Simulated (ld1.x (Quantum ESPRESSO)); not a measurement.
**Building the RRKJ potential for Pu (LDA (PZ), fully relativistic).**

Pu (Z = 94), norm-conserving RRKJ (Kleinman–Bylander form), made with ld1.x (Quantum ESPRESSO) 7.5 (LDA (PZ), fully relativistic). Core [Xe] 4f14 5d10, reference 5f6 6s2 6p6 6d0 7s1.5 7p0 (charge +0.5). Waves: 6s (bound): rc 1.45 bohr; 6p (bound): rc 2.65 bohr; 5f (bound): rc 1.05 bohr; 6d (bound, empty): rc 3.00 bohr. Local part: the d channel. Core correction: a·sin(br)/r model core inside 0.60 bohr. rho0 = 0.02.

Open shells are filled in proportion to 2j + 1 (rel_dist='average').

Occupied shells without a wave of their own: 7s. They enter only through the test configuration that unscreens the potential, and ld1.x also counts them in the model core charge.

All-electron outer shells of the reference configuration (LDA (PZ), scalar-relativistic, ld1.x):

```
shell  level (eV)  outermost node (bohr)  outermost maximum (bohr)
   5p     -225.93                   0.39                      0.67
   5d     -108.97                   0.41                      0.76
   6s      -52.25                   0.75                      1.29
   6p      -25.54                   0.85                      1.56
   7s       -6.56                   1.69                      3.34
   5f       -5.10                   0.42                      0.99
   6d       -4.16                   1.03                      2.42
   7p       -3.03                   2.16                      4.74
```

**Question.** What does a ghost test show?

**Answer.** No extra level below or beside the all-electron valence levels (s, p1/2, p3/2, f5/2, f7/2, d3/2, d5/2 tested).

No test is counted, since the test run did not reproduce the reference configuration.

ld1.x takes every shell without a wave as core, so the model core holds the 7s electrons as well and exchange and correlation see them twice. This cancels in the reference configuration, but the file is broken for other ones, and its errors say nothing about a proper core correction.

Run time: the calculation behind this took 8.8 s of wall time on one thread (processor not recorded).
